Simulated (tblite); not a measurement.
Compound: C10H15N.
Cartesian coordinates in Å at the GFN2-xTB level; atoms count from 1:
```
atom  x, y, z in Å
C1     2.9876   -0.0142   -1.2904
C2     2.3248    1.0809   -0.4489
N3     1.4181    0.5700    0.5503
C4     2.0135    0.0695    1.7669
C5     0.1161    0.2317    0.2457
C6    -0.4250    0.4009   -1.0349
C7    -1.7455    0.0988   -1.2994
C8    -2.5932   -0.3906   -0.3160
C9    -4.0189   -0.7405   -0.6218
C10   -2.0612   -0.5667    0.9535
C11   -0.7434   -0.2667    1.2342
H12    3.5770   -0.6757   -0.6592
H13    2.2330   -0.6096   -1.7984
H14    3.6439    0.4305   -2.0342
H15    1.7838    1.7732   -1.0976
H16    3.0976    1.6617    0.0654
H17    1.6022    0.5804    2.6430
H18    3.0853    0.2529    1.7434
H19    1.8530   -1.0073    1.8836
H20    0.1812    0.7672   -1.8479
H21   -2.1235    0.2444   -2.3021
H22   -4.0929   -1.7809   -0.9428
H23   -4.4072   -0.1142   -1.4222
H24   -4.6461   -0.6152    0.2582
H25   -2.6918   -0.9448    1.7464
H26   -0.3896   -0.4130    2.2418
```

Method: GFN2-xTB as coded in tblite; computed harmonic values from a numerical Hessian at the method's own geometry, unscaled. Errors from tens to a few hundred cm⁻¹ against measured bands are possible. One conformer, not necessarily the lowest. The optimisation stopped once no atom felt more than 0.01 eV/Å.

Lowest wavenumbers of the output (negative numbers stand for imaginary wavenumbers):
```
mode    cm-1
  1     -27.0
  2      23.6
  3      77.5
  4     107.2
  5     130.1
  6     188.4
  7     193.2
  8     235.0
```

Q: Is this structure a minimum?

A: Not by this Hessian. 1 mode is imaginary beyond 20i (27i cm⁻¹), so at this level the point lies at or near a first-order saddle. The curvature is small, so loose convergence or finite differences may be the whole cause.

Q: Which atoms move in the imaginary mode?

A: 27i: H22 (methyl hydrogen) 36 %, H24 (methyl hydrogen) 31 %, H23 (methyl hydrogen) 31 %. These are shares of the mass-weighted motion.

Q: What is the remedy?

A: Step along that mode in both directions, optimise again with tighter thresholds and repeat the frequencies. The zero-point energy of this point (140.6 kcal/mol) counts the 71 real modes alone, and thermal corrections from it aren't those of a minimum.

Time: 3.6 s wall, 7.1 s CPU. Hardware: AMD EPYC, 2 threads, shared host with 64 logical CPUs at a one-minute load of 58. The figure is for the frequency step alone.
